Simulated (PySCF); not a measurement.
Computed with B3LYP-D3(BJ)/def2-TZVP // PBE-D3(BJ)/def2-SVP (PySCF). Isolated molecules, 0 K electronic values unless said otherwise. One relaxed conformer stands for a flexible species; it need not be the lowest. B3LYP has the VWN-RPA correlation part, as in Gaussian. 

Reference species: [Zn(N(CH3)2)2] (neutral, multiplicity 1).

```yaml
coordination_number: 2
mean_distance_from_the_central_atom_to_its_bonded_neighbours: 1.815 Å
HOMO–LUMO gap: 4.99 eV
```

Changed species: [Zn(N(CH3)2)(SH)] (1 of 2 N(CH3)2 replaced by SH; the reference has 0 of 2 N(CH3)2 replaced by SH).

Task: Predict the effect on the coordination number, mean distance from the central atom to its bonded neighbours and HOMO–LUMO gap.

Result: the coordination number stays essentially unchanged; the mean distance from the central atom to its bonded neighbours goes up by 0.182 Å, to 1.997 Å; the HOMO–LUMO gap decreases by 0.18 eV, to 4.81 eV.
